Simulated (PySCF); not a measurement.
**Polarisability and C₆ of Pu⁵⁶⁺ (plutonium, charge +56)**

[Kr] 4d2, high-spin 3F determinant. Computed with PySCF 2.14 in an even-tempered Gaussian basis (18 s from 8.3 bohr⁻², ratio 2.5; 14 p from 11 bohr⁻², ratio 2.5; 8 d from 11 bohr⁻², ratio 2.5; 4 f from 44 bohr⁻², ratio 2.7; 3 g from 66 bohr⁻², ratio 2.7), with the spin-free X2C one-electron Hamiltonian (Gaussian nucleus). Coupled (time-dependent) response in atomic units; α is the mean over directions.

```
method  mean α (bohr³)  C₆ (like pair)      S(−4)
  PBE0         0.01275        0.002417  4.596e-05
```

S(−4) is the Cauchy moment in α(ω) = α(0) + S(−4) ω² + …

Spin-orbit coupling is absent.

α(iu) at PBE0:

```tsv
u (hartree)	α(iu) (bohr³)
0	0.01275
2.00	0.01257
4.00	0.01206
8.00	0.01044
12.0	0.008633
16.0	0.007074
20.0	0.005854
30.0	0.003934
40.0	0.002913
60.0	0.001900
100	0.001093
```

A single London oscillator, α(iu) = α/(1 + u²/ω²), gives C₆ = (3/4) ω α². Matching the computed C₆ needs ω = 4 × 0.002417 / (3 × 0.01275²) = 19.8 hartree.

For an ion, C₆ is the dispersion term alone; charge-induced terms of lower order in 1/R come first.

Spin-orbit coupling is strong in this species (close to jj coupling), so the high-spin LS determinant is a model state, not a physical level.
